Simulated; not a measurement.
Species: the bohrium ion Bh2+. Configuration: [Rn] 5f14 6d4 7s1 (the NIST ground configuration). Method: Dirac Kohn-Sham, RPBE, spin-unpolarised, spherical densities, point nucleus; open shells fill j = l - 1/2 first; computed with a radial shooting solver on a logarithmic mesh with Libxc functionals.

Normalised radial functions P(r) = r R(r) (large component), r in bohr:

r           5f5/2    6p3/2    6d5/2
0.00267    0.0000   0.0132   0.0002
0.003677   0.0000   0.0224   0.0004
0.005023   0.0000   0.0369   0.0009
0.006917   0.0001   0.0597   0.0022
0.00945    0.0004   0.0915   0.0049
0.01301    0.0012   0.1332   0.0109
0.01778    0.0035   0.1754   0.0227
0.02448    0.0098   0.2004   0.0454
0.03345    0.0259   0.1737   0.0817
0.04606    0.0653   0.0604   0.1311
0.06293    0.1472  -0.1212   0.1717
0.08666    0.2982  -0.2647   0.1592
0.1184     0.5007  -0.1836   0.0472
0.163      0.6656   0.1509  -0.1424
0.2227     0.5909   0.3735  -0.2400
0.3067     0.1165   0.0786  -0.0745
0.419     -0.5989  -0.4487   0.2458
0.5771    -1.1429  -0.4058   0.3448
0.7884    -1.1657   0.3204   0.0213
1.086     -0.8048   0.9460  -0.4752
1.483     -0.4062   0.9232  -0.7600
2.043     -0.1435   0.5104  -0.7256
2.791     -0.0350   0.1704  -0.4857
3.843     -0.0048   0.0295  -0.2213
5.25      -0.0003   0.0025  -0.0654
7.23      0.0000   0.0001  -0.0094
9.877     0.0000   0.0000  -0.0006

5f5/2: eigenvalue -55.454 eV, 1 radial node at r = 0.324 bohr, <r> = 0.822 bohr, 90 % of the charge inside 1.26 bohr. 6p3/2: eigenvalue -55.448 eV, 4 radial nodes at r = 0.0515, 0.143, 0.321, 0.698 bohr, <r> = 1.40 bohr, 90 % of the charge inside 2.01 bohr. 6d5/2 (empty): eigenvalue -20.137 eV, 3 radial nodes at r = 0.129, 0.331, 0.799 bohr, <r> = 2.04 bohr, 90 % of the charge inside 3.08 bohr.

Run time: the run behind this needed 0.22 s (wall time) on one thread (processor not recorded).
